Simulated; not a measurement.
A made-up structure of C3H2B (charge +1), singlet:

```tsv
atom	x (Å)	y (Å)	z (Å)
B1	-0.6551	-2.6694	-0.1916
C2	-0.7853	-1.2516	0.2841
C3	-0.1722	-0.1723	0.0892
C4	0.3853	1.0300	-0.0297
H5	-0.1174	-3.6855	-0.2187
H6	1.1786	1.3415	0.6495
```

It is relaxed with PBE-D4/def2-SVP and then PBE0-D4/def2-TZVP. Atoms count as bonded within 1.22 times the sum of their covalent radii (H–H: 0.88 Å). The end point is not checked to be a true minimum.

Question: Does its bonding change? (Judge from chemistry; the calculation decides.)

Answer: Computed: No: no bond forms or breaks.

Where it ends: The first stage lowers the energy by 1.14 eV in 8 steps. It ends as C₃H₂B ([BH][C][C][CH]), total charge +1:
```xyz
6
angstrom
B -0.5366 -2.7999 -0.1424
C -0.1774 -1.4523 0.0252
C 0.1543 -0.2159 0.1825
C 0.4754 0.9772 0.3324
H -0.8360 -3.9225 -0.2826
H 0.7542 2.0062 0.4677
```

Labels in which every atom is bracketed show which atoms are joined, not bond orders.

For scale, one of the runs: PBE0-D4/def2-TZVP relaxation, 136 basis functions, launched by `dft run in.yaml --threads 2 --pin off --events-out ev --progress --plain --max-ram 4352MiB`. Hardware: 2 CPU threads of an Arm Neoverse V1, shared host. Wall time about 94 s.
